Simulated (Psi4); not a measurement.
Cl5W, doublet, geometry from GFN2-xTB (such geometries of metal compounds can be far from the true shape) (core potentials on W); CAM-B3LYP/def2-SVP (Psi4).

Starting point, a job that works:

Here is a job for Psi4.
```
memory 2 GB

molecule mol {
0 2
  W    -0.000000    0.000000   -0.000000
  Cl    1.845527   -0.408177   -1.167973
  Cl    0.962335   -0.981487    1.863601
  Cl   -0.962335    0.981487   -1.863601
  Cl   -1.635958   -1.502506    0.053472
  Cl   -0.209570    1.910682    1.114501
}

set basis def2-svp
set reference uks

energy('cam-b3lyp')
print_variables()
```

It converges to -2367.57582 Eh.

Edit:
```diff
-set basis def2-svp
+set basis 6-311g**
 set reference uks
```

Q: Predict the outcome of the edited job.

A: 6-311G** has no functions for one of the elements. The program stops before any SCF cycle: `psi4.driver.qcdb.exceptions.BasisSetNotFound: BasisSet::construct: Unable to find a basis set for atom 1 for key BASIS among:`.

Edit:
```diff
-memory 2 GB
+memory 20 MB
```

Q: Predict the outcome of the edited job.

A: The memory is far too small. The program stops before any SCF cycle: `psi4.driver.p4util.exceptions.ValidationError: set_memory(): Requested 19.1 MiB (20.0 MB); minimum 250 MiB (263 MB). Please, sir, I want some more.`.

Edit:
```diff
 0 2
-  W    -0.000000    0.000000   -0.000000
-  Cl    1.845527   -0.408177   -1.167973
-  Cl    0.962335   -0.981487    1.863601
-  Cl   -0.962335    0.981487   -1.863601
-  Cl   -1.635958   -1.502506    0.053472
-  Cl   -0.209570    1.910682    1.114501
+W    -0.00000000    0.00000000   -0.00000000
+Cl    1.84552708   -0.40817670   -1.16797303
+Cl    0.96233500   -0.98148675    1.86360069
+Cl   -0.96233500    0.98148675   -1.86360069
+Cl   -1.63595757   -1.50250559    0.05347170
+Cl   -0.03143543    0.28660234    0.16717520
 }
```

Q: What happens when this is run?

A: Atom 6 was placed far too close to atom 1. The run ends without an error, but with the wrong result: -2170.47014 Eh against -2367.57582 Eh for the correct input (197.11 Eh). Signs: nuclear repulsion 1121.28 Eh in place of 716.99 Eh; <S^2> 0.76 in place of 0.75.

Edit:
```diff
-energy('cam-b3lyp')
+energy('cam-3blyp')
 print_variables()
```

Q: What happens when this is run?

A: The functional is misspelt as cam-3blyp. The program stops before any SCF cycle: `psi4.driver.p4util.exceptions.MissingMethodError: Method=cam-3blyp is not available for any derivative level. Did you mean? cam-b3lyp`.

Edit:
```diff
 0 2
-  W    -0.000000    0.000000   -0.000000
-  Cl    1.845527   -0.408177   -1.167973
-  Cl    0.962335   -0.981487    1.863601
-  Cl   -0.962335    0.981487   -1.863601
-  Cl   -1.635958   -1.502506    0.053472
-  Cl   -0.209570    1.910682    1.114501
+W    -0.00000000    0.00000000   -0.00000000
+Cl    1.84552708   -0.40817670   -1.16797303
+Cl    0.96233500   -0.98148675
+Cl   -0.96233500    0.98148675   -1.86360069
+Cl   -1.63595757   -1.50250559    0.05347170
+Cl   -0.20956952    1.91068230    1.11450133
 }
```

Q: Predict the outcome of the edited job.

A: The z coordinate of atom 3 was lost. The program stops before any SCF cycle: `qcelemental.exceptions.MoleculeFormatError: Unprocessable Molecule remnants under [psi4, xyz, xyz+, psi4+]:`.
